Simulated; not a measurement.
Values are calculated unless marked as measured or tabulated.
Po2+, configuration [Xe] 4f14 5d10 6s1 6p2 5f1 (not the ground configuration).

Code: a radial shooting solver on a logarithmic mesh with Libxc functionals. Model: scalar-relativistic Kohn-Sham, r2SCAN, spin-polarised, spherical densities, finite nucleus; open shells are filled with parallel spins first (spin-orbit coupling, left out, can overturn this in heavy ions); meta-GGA in the generalised Kohn-Sham scheme; Fermi nuclear charge, rms radius 5.5628 fm.

Energy parts (eV):
part                       energy
total                  -603714.68
kinetic                 686742.72
electron-nucleus      -1508600.39
Hartree                 229100.87
exchange-correlation    -10957.88

Orbitals (lengths in bohr, moments of r in powers of bohr; r(90%) holds 90 % of the orbital's charge):
| orbital | occ. | eigenvalue (eV) | <r^4> | r(90%) |
|---|---|---|---|---|
| 1s up | 1 | -93346.69 | 3.139e-07 | 0.0285 |
| 1s down | 1 | -93346.58 | 3.139e-07 | 0.0285 |
| 2s up | 1 | -16898.45 | 0.00004481 | 0.102 |
| 2s down | 1 | -16898.44 | 0.00004481 | 0.102 |
| 2p up | 3 | -14419.41 | 0.00003782 | 0.0975 |
| 2p down | 3 | -14419.37 | 0.00003782 | 0.0975 |
| 3s up | 1 | -4131.341 | 0.001596 | 0.247 |
| 3s down | 1 | -4131.289 | 0.001596 | 0.247 |
| 3p up | 3 | -3422.637 | 0.001804 | 0.256 |
| 3p down | 3 | -3422.576 | 0.001804 | 0.256 |
| 3d up | 5 | -2719.278 | 0.001389 | 0.240 |
| 3d down | 5 | -2719.224 | 0.001389 | 0.240 |
| 4s up | 1 | -986.0387 | 0.03424 | 0.529 |
| 4s down | 1 | -985.9156 | 0.03423 | 0.529 |
| 4p up | 3 | -752.9162 | 0.04614 | 0.571 |
| 4p down | 3 | -752.7866 | 0.04612 | 0.571 |
| 4d up | 5 | -488.2055 | 0.06120 | 0.615 |
| 4d down | 5 | -488.0568 | 0.06115 | 0.615 |
| 4f up | 7 | -198.1690 | 0.09166 | 0.676 |
| 5s up | 1 | -198.0384 | 0.7774 | 1.15 |
| 4f down | 7 | -198.0046 | 0.09151 | 0.676 |
| 5s down | 1 | -197.7248 | 0.7757 | 1.15 |
| 5p up | 3 | -131.7294 | 1.349 | 1.32 |
| 5p down | 3 | -131.4425 | 1.322 | 1.32 |
| 5d up | 5 | -57.0154 | 4.037 | 1.75 |
| 5d down | 5 | -56.1379 | 3.610 | 1.70 |
| 6s up | 1 | -39.2534 | 25.99 | 2.79 |
| 6s down | 0 | -34.6898 | 24.70 | 2.75 |
| 6p up | 2 | -25.4143 | 58.31 | 3.41 |
| 6p down | 0 | -20.6823 | 65.44 | 3.51 |
| 5f up | 1 | -6.9122 | 667.3 | 6.41 |

The highest occupied level is 5f up at -6.912 eV. The configuration is held as typed, so some empty levels lie below it. Summed over all electrons, <r^2> = 65.31 bohr^2, which gives a Langevin (diamagnetic) susceptibility term of -51.7 x 10^-6 cm^3/mol. The spin density at the nucleus is 451.4 e/bohr^3 (1s 0.5, 2s 1.8, 3s 1.4, 4s 1.0, 5s 6.1, 6s 440.6). The electron density at the nucleus is 3.486e+06 e/bohr^3 (large components only). The density falls to 0.001 e/bohr^3 at r = 4.43 bohr. Spin moment in Bohr magnetons: 4.

Cost: the calculation behind this took 0.3 s of wall time on one thread (processor not recorded).
